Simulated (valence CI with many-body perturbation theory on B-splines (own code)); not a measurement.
Values are calculated unless marked as measured or tabulated.
## Basis-set convergence for Fl LXXXIII

Method: configuration interaction combined with many-body perturbation theory (CI+MBPT): four valence electrons over a frozen Dirac-Fock core [Ar] 3d10, radial functions for each j: 9 s, 9 p, 8 d, 6 f, 3 g, 1 h, with the one-electron correlation potential Σ1, the two-electron term Σ2, the three-electron term Σ3, Breit, model QED; selected CI, second order for the rest, scaled by the run's own slope (own B-spline code, finite nucleus).

No measured spectrum was set against this ion. As an estimate, large intervals hold to a few tenths of a per cent, small ones and those within an open d or f shell to about a per cent. The start configuration was taken from a lighter ion of the sequence.

The reference run has the lowest level (4s^2 4p1/2^2) J=0 and an ionisation energy of 8081.78 eV. Its largest variational space holds 20000 state functions.

Levels are named by their leading jj configuration (3d3/2^4 stands for four electrons in 3d with j = 3/2), which in mixed levels can hold well under half, so a name can repeat and another be missing.

Changed runs:
A. basis 6 s, 6 p, 5 d, 3 f, 1 g
B. basis 5 s, 5 p, 4 d, 2 f

Excitation energies of the reference run in cm⁻¹, and shifts in cm⁻¹:

```tsv
Level	Reference	A	B
(4s^2 4p1/2 4p3/2) J=1	8515990	-187	-728
(4s^2 4p1/2 4p3/2) J=2	8571410	-64	-267
(4s 4p1/2^2 4p3/2) J=2	10252900	-157	-618
(4s 4p1/2^2 4p3/2) J=1	10452100	-53	-108
(4s^2 4p1/2 4d3/2) J=2	10957400	-112	-46
(4s^2 4p1/2 4d3/2) J=1	11248700	+194	+1362
(4s^2 4p1/2 4d5/2) J=2	12608900	-93	+165
(4s^2 4p1/2 4d5/2) J=3	12630600	+46	+736
(4s 4p1/2^2 4d3/2) J=1	12713600	-146	+4.2
(4s 4p1/2^2 4d3/2) J=2	12777500	-7.0	+542
(4s 4p1/2^2 4d5/2) J=3	14327800	-137	+38
(4s 4p1/2^2 4d5/2) J=2	14446600	+114	+1075
Ionisation energy (eV)	8081.78	-0.06	-0.21
```

Run times: 3 timed runs behind this took 22 to 44 s of wall time each, on one thread of Arm Neoverse V1. The hosts were shared with other jobs.
